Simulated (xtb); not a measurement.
xtb was given this input:
```
$ xtb mol.xyz --gfn 2 --gbsa methanol --json

# file mol.xyz
13

C      1.83324331     0.13638099     0.35090210
C      0.42691443     0.30654220    -0.21207806
O     -0.28124422     1.34971891     0.43155499
C     -0.38814764    -0.99223231    -0.10847029
O     -1.67642873    -0.82208827    -0.63781928
H      2.36667096     1.08275455     0.30757844
H      1.78849069    -0.19345144     1.38820166
H      2.38133734    -0.60316406    -0.22521041
H      0.47213216     0.61355869    -1.26229834
H     -0.25594914     1.19385292     1.38370519
H      0.09000513    -1.79465989    -0.67338889
H     -0.44945832    -1.29548663     0.95090902
H     -1.96390590     0.07140544    -0.40150486
```

Predict the HOMO-LUMO gap from GFN2-xTB with GBSA(methanol) (xtb).

11.94 eV

Estimate the total energy that GFN2-xTB with GBSA(methanol) returns for this input.

-18.634271 Ha

What is the computed partial charges in atom order (GFN2-xTB with GBSA(methanol))?

C1 -0.13, C2 0.10, O3 -0.49, C4 0.07, O5 -0.49, H6 0.06, H7 0.05, H8 0.05, H9 0.05, H10 0.33, H11 0.04, H12 0.02, H13 0.33

Estimate the dipole moment that GFN2-xTB with GBSA(methanol) returns for this input.

3.04 D
